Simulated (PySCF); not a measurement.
C₇H₉F.
Atom-mapped SMILES: `[CH3:1][CH2:2][C:3]1=[CH:4][CH2:5][C:6]([F:7])=[CH:8]1` (hydrogens: H9, H10, H11 on C1; H12, H13 on C2; H14 on C4; H15, H16 on C5; H17 on C8)

All values: CAM-B3LYP/def2-SVPD (PySCF, non-relativistic), on one gas-phase PBE0-D3(BJ)/def2-SVP geometry that isn't relaxed in the solvent. The solvent is an IEF-PCM continuum (cavity from Bondi-type radii × 1.2), and excitations are vertical TDDFT with non-equilibrium linear response and a frozen core. The model holds no explicit solvent molecules, cavitation or dispersion.

Gas-phase singlets (H = HOMO, L = LUMO):

| state | E (eV) | λ (nm) | f | leading configurations |
| --- | --- | --- | --- | --- |
| S1 | 5.038 | 246 | 0.062 | H→L 97% |
| S2 | 6.037 | 205 | 0.002 | H→L+1 78%, H→L+2 15% |
| S3 | 6.567 | 189 | 0.014 | H→L+2 54%, H→L+3 25% |
| S4 | 6.787 | 183 | 0.015 | H→L+4 30%, H→L+3 26% |
| S5 | 6.927 | 179 | 0.023 | H→L+3 35%, H→L+2 19% |

Problem. Give the list for chloroform (ε = 4.711), n² = 2.09.

Solution. 
```json
{"state": "S1", "E (eV)": "5.022", "λ (nm)": "247", "f": "0.082", "leading configurations": "H→L 98%", "change by rank (eV)": "-0.016"}
{"state": "S2", "E (eV)": "6.026", "λ (nm)": "206", "f": "0.002", "leading configurations": "H→L+1 83%, H→L+2 9%", "change by rank (eV)": "-0.011"}
{"state": "S3", "E (eV)": "6.591", "λ (nm)": "188", "f": "0.022", "leading configurations": "H→L+2 65%, H→L+3 19%", "change by rank (eV)": "+0.024"}
{"state": "S4", "E (eV)": "6.821", "λ (nm)": "182", "f": "0.020", "leading configurations": "H-1→L 34%, H→L+4 27%", "change by rank (eV)": "+0.034"}
{"state": "S5", "E (eV)": "7.032", "λ (nm)": "176", "f": "0.040", "leading configurations": "H→L+3 55%, H→L+2 16%", "change by rank (eV)": "+0.105"}
```

Problem. How does the list change in dimethylsulfoxide (ε = 46.83)?

Solution. 
| state | E (eV) | λ (nm) | f | leading configurations | change by rank (eV) |
| --- | --- | --- | --- | --- | --- |
| S1 | 5.037 | 246 | 0.084 | H→L 98% | -0.001 |
| S2 | 6.018 | 206 | 0.001 | H→L+1 86% | -0.019 |
| S3 | 6.612 | 188 | 0.024 | H→L+2 69%, H→L+3 17% | +0.045 |
| S4 | 6.837 | 181 | 0.022 | H-1→L 37%, H→L+4 27% | +0.050 |
| S5 | 7.088 | 175 | 0.044 | H→L+3 59%, H→L+2 15% | +0.161 |

Problem. How do the frontier levels move from gas to dimethylsulfoxide?

Solution. 
```csv
orbital,gas (eV),solvent (eV),change (eV)
LUMO+2,1.81,1.88,+0.07
LUMO+1,1.38,1.49,+0.11
LUMO,0.63,0.71,+0.08
HOMO,-7.47,-7.45,+0.02
HOMO-1,-9.73,-9.66,+0.07
HOMO-2,-10.97,-10.82,+0.15
HOMO-3,-11.03,-10.85,+0.18
```

The HOMO–LUMO gap goes from 8.09 to 8.16 eV. Rows go by rank; for HOMO-3, HOMO-2, LUMO+1 and LUMO+2 the atom shares or the degeneracy differ between the runs, so the row needn't follow one orbital.

Conformer computed: `[CH3:1][CH2:2][C:3]1=[CH:4][CH2:5][C:6]([F:7])=[CH:8]1`: C1–C2–C3–C4 -114°.

Time and hardware: 3 timed runs behind this (TDDFT CAM-B3LYP/def2-SVPD; inputs of 17 atoms) took 45 to 58 s of wall time each, on one thread of Arm Neoverse V2. The hosts were shared, so the times are rough.
